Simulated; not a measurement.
Gas-phase electronic energies from the program, PBE0-D4/def2-TZVP geometries. CCSD(T)/CBS adds triple-zeta CCSD(T) − MP2 to the extrapolated MP2 energy (def2 sets, frozen cores). DFT in def2-TZVPP. B3LYP here is the variant with VWN-RPA as its local correlation; programs differ in this. Elements past krypton have def2 core potentials. For I outer-core shells are correlated without core-valence functions, which leaves a few kJ/mol of doubt a bond. Each species was taken in one conformer, which may not be the lowest.

Reaction (cleavage of the B–Si bond): `BS[SiH2]BC` + HI → `CBI` + `BS[SiH3]`

`BS[SiH2]BC`:

```xyz
13

B    -0.808   -1.148   -1.956
S    -1.991   -0.037   -1.243
Si   -1.342   -0.017    0.838
B     0.323    1.095    0.684
C     1.755    0.509    0.605
H    -0.904   -1.352   -3.127
H     0.037   -1.673   -1.296
H    -2.459    0.608    1.597
H    -1.181   -1.424    1.293
H     0.167    2.283    0.611
H     2.446    1.085   -0.015
H     2.127    0.624    1.640
H     1.830   -0.553    0.370
```

HI:

Cartesian coordinates in Å:
```
I 0.584 0.277 -0.479
H -0.584 -0.277 0.479
```

`CBI`:

Z-matrix (Å, degrees):
```
C
B 1 1.545
H 1 1.098 2 108.6
H 1 1.089 2 115.8 3 -122.9
H 1 1.097 2 109.0 3 113.6
I 2 2.124 1 122.2 3 121.7
H 2 1.192 1 123.2 3 -58.1
```

`BS[SiH3]`:

```xyz
8

B    -0.263    0.710    1.530
S    -0.117    1.361   -0.115
Si    0.198   -0.475   -1.199
H    -0.177   -0.462    1.745
H    -0.450    1.496    2.406
H    -0.967   -1.374   -1.019
H     1.432   -1.141   -0.717
H     0.344   -0.114   -2.631
```

(1) Is it downhill or uphill in electronic energy at CCSD(T)/CBS, and by how much? (Estimate.)

(2) What do these levels give: PBE-D4, PBE0-D4, PBE, r2SCAN, B3LYP, MP2/def2-TZVPP, SCS-MP2/def2-TZVPP, HF/def2-QZVPP, MP2/def2-QZVPP, HF/CBS(def2), MP2/CBS(def2), CCSD/CBS(def2)? (Best estimate.)

Largest T1 diagnostic among the species: 0.014.

Results:

(1) The calculation gave: Downhill: ΔE = -97.7 kJ/mol.

(2) Computed: PBE-D4 -86.5, PBE0-D4 -89.5, PBE -90.2, r2SCAN -95.0, B3LYP -95.3, MP2/def2-TZVPP -106.8, SCS-MP2/def2-TZVPP -104.0, HF/def2-QZVPP -105.2, MP2/def2-QZVPP -108.1, HF/CBS(def2) -105.2, MP2/CBS(def2) -108.9, CCSD/CBS(def2) -97.3 kJ/mol.

The D4 term adds +5.4 kJ/mol with B3LYP and +3.5 kJ/mol with PBE0; it sums over pairs of atoms, weighted by their polarisabilities, and B3LYP, whose exchange is more repulsive, gets the larger term.

Wall-clock times of runs on species here (2 to 13 atoms): PBE-D4/def2-TZVPP single point (4 runs), 0.4 to 5.5 s each on 2 to 4 threads; PBE0-D4/def2-TZVPP single point (4 runs), 0.35 to 6.5 s each on 2 to 4 threads; CCSD(T)/def2-QZVPP single point, 2.6 s on 2 threads; PBE0-D4/def2-TZVP relaxation (4 runs), 2 s to 2 min each on 2 to 4 threads; CCSD(T)/def2-TZVPP single point (4 runs), 0.8 s to 5.5 min each on 2 to 4 threads; PBE0-D4/def2-TZVP vibrational analysis (3 runs), 3.6 to 72 s each on 2 threads. They ran on Arm Neoverse N1 or Arm Neoverse V1 (where recorded). Some hosts were shared, so the times are rough. The program was a development build.
